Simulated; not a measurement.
Reactions of C$_{3}$H$_{7}$NSi (`CC=C1N[SiH2]1`).

Calculated with an electronic-structure code (gas phase, PBE0-D4/def2-TZVP geometries, no zero-point term in ΔE). CCSD(T)/CBS is the MP2 limit (def2-TZVPP, def2-QZVPP) plus CCSD(T) − MP2 in def2-TZVPP, frozen cores. This one scheme is used for every species, atoms too. For atomizations the MP2-based limit and the directly extrapolated one differ by several kJ/mol either way, and by 10 to 25 for some Ge, Se and Sn compounds, so smaller differences from it don't rank the levels. Double bonds are as drawn, so ΔE can hold a change between cis and trans. DFT in def2-TZVPP. Open shells (•) are unrestricted, without spin–orbit coupling. Spin–orbit coupling would lower the free atoms: a little for C, Si. For Ge outer-core shells are correlated without core-valence functions, so the limit isn't a true one: a few kJ/mol of doubt a bond, and 10 to 20 or more in all where bonds break to atoms. Scalar relativity is left out up to krypton. Each species was taken in one conformer, which may not be the lowest.

| reaction | MP2/CBS(def2) (kcal/mol) | CCSD/CBS(def2) (kcal/mol) | HF/CBS(def2) (kcal/mol) | r2SCAN-D4 (kcal/mol) |
| --- | --- | --- | --- | --- |
| `C/C=C1\N[SiH2]1` → 3 C• + 7 H• + N• + Si• | 1105.9 | 1071.3 | 781.7 | 1094.5 |
| `C/C=C1\N[SiH2]1` + `[NH2][GeH]([F])[Cl]` → `C[NH][GeH]([F])[Cl]` + `C=C1N[SiH2]1` | 12.7 | 11.6 | 10.0 | 11.6 |
| `C/C=C1\N[SiH2]1` + H₂ → `C=C1N[SiH2]1` + CH₄ | -13.2 | -15.2 | -19.4 | -14.6 |
| `C/C=C1\N[SiH2]1` → `NC1=C[SiH2]C1` | -20.6 | -20.4 | -22.0 | -19.3 |
| `C/C=C1\N[SiH2]1` + `C=C[Si](N)(O)Cl` → `C=C[Si](N)(Cl)OC` + `C=C1N[SiH2]1` | 16.1 | 14.5 | 11.8 | 14.2 |
| `C/C=C1\N[SiH2]1` → `C[SiH](C)C#N` | -54.7 | -55.2 | -61.8 | -48.8 |
| `C/C=C1\N[SiH2]1` → `C#C[SiH2]CN` | 0.5 | -0.7 | -4.9 | 7.2 |
| `C/C=C1\N[SiH2]1` → `CC([SiH3])=C=N` | -5.5 | -6.8 | -13.3 | -8.0 |
| `C/C=C1\N[SiH2]1` → `C[SiH2]C1=NC1` | 3.0 | 2.2 | -0.3 | 4.4 |
| `C/C=C1\N[SiH2]1` → `CC[SiH2]C#N` | -40.1 | -41.2 | -48.5 | -33.7 |

Task: Give the CCSD(T)/CBS values in the same order. (Estimate.)

Result: Computed: 1089.3, 11.8, -14.2, -20.0, 14.7, -54.2, 0.2, -6.7, 2.4, -40.1 kcal/mol.

Largest T1 diagnostic: 0.014, for `C=C1N[SiH2]1`.

Wall times of runs on species here (2 to 15 atoms): CCSD(T)/def2-QZVPP single point (2 runs), 0.15 to 4.8 s each on 2 threads; r2SCAN-D4/def2-TZVPP single point (14 runs), 0.2 to 8.5 s each on 2 to 4 threads, plus one NVIDIA H100 GPU for 2 of the runs; PBE0-D4/def2-TZVP relaxation (14 runs), 0.15 s to 1.7 min each on 2 to 4 threads, plus one NVIDIA H100 GPU for 3 of the runs; PBE0-D4/def2-TZVP vibrational analysis (11 runs), 0.15 s to 4.4 min each on 2 to 4 threads, plus one NVIDIA H100 GPU for one of the runs. They ran on various AMD EPYC, Arm Neoverse and Intel Xeon processors (where recorded). Some hosts and some GPUs were shared with other jobs. The program was a development build.
